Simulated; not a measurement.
Program: an electronic-structure code.

Input:

```yaml
crystal:
  periodic: [false, false, false]
  atoms:
    - { symbol: Al, position_ang: [0.3329, -0.4938, 0.1661] }
    - { symbol: S, position_ang: [1.6138, 1.2031, -1.3955] }
    - { symbol: C, position_ang: [-0.5333, -1.8343, -0.9956] }
    - { symbol: O, position_ang: [1.1457, -0.6125, 1.5846] }
    - { symbol: H, position_ang: [0.1766, 1.2758, -0.3134] }
    - { symbol: C, position_ang: [-0.9337, 1.3843, 0.5235] }
    - { symbol: H, position_ang: [2.3605, 1.5842, -0.365] }
    - { symbol: H, position_ang: [-1.0824, -1.3294, -1.7939] }
    - { symbol: H, position_ang: [-1.2324, -2.5017, -0.4889] }
    - { symbol: H, position_ang: [0.2125, -2.4671, -1.4832] }
    - { symbol: H, position_ang: [1.6624, -0.6748, 2.3741] }
    - { symbol: H, position_ang: [-1.5239, 0.521, 0.8542] }
    - { symbol: H, position_ang: [-1.5873, 2.0135, -0.0722] }
    - { symbol: H, position_ang: [-0.6113, 1.9318, 1.4051] }
magnetization:
  spin_polarized: true
basis:
  gaussian: { orbitals: STO-3G }
hamiltonian:
  xc: pbe0
  dispersion: d4
md:
  timestep: 0.5
  n_steps: 25
  ensemble: nve
  temperature: 100000.0
  initial_velocities: maxwell_boltzmann
  seed: 995583
```

Command:

```bash
$ dft run input.yaml --threads 1 --pin off --max-ram 2048MiB --backend cpu --events-out ev --progress --plain --runs-dir out
```

Problem. Is this a sound run?

Solution. The starting temperature is far beyond what bonds survive. The program accepted the input, but its numbers aren't properties of this system. The run was cut off at its time limit.

```
md step     0: t =     0.00 fs  T = 100000.0 K  F+E_penalty+E_count = -21434.16453631 eV  E_kin = 155.111999 eV  conserved = -21279.05253759 eV  (24 SCF iters)
[... lines left out ...]
Error: SIGTERM received: run cancelled behind 461 evaluations of the mean field
```

Cost: the PBE0-D4/STO-3G dynamics run behind this (14 atoms in its input) was stopped at its time limit after 90 s of wall time on one thread of AMD EPYC 9R45 (Zen 5), with a peak memory of 0.2 GiB. The host was shared with other jobs. The program was a development build.
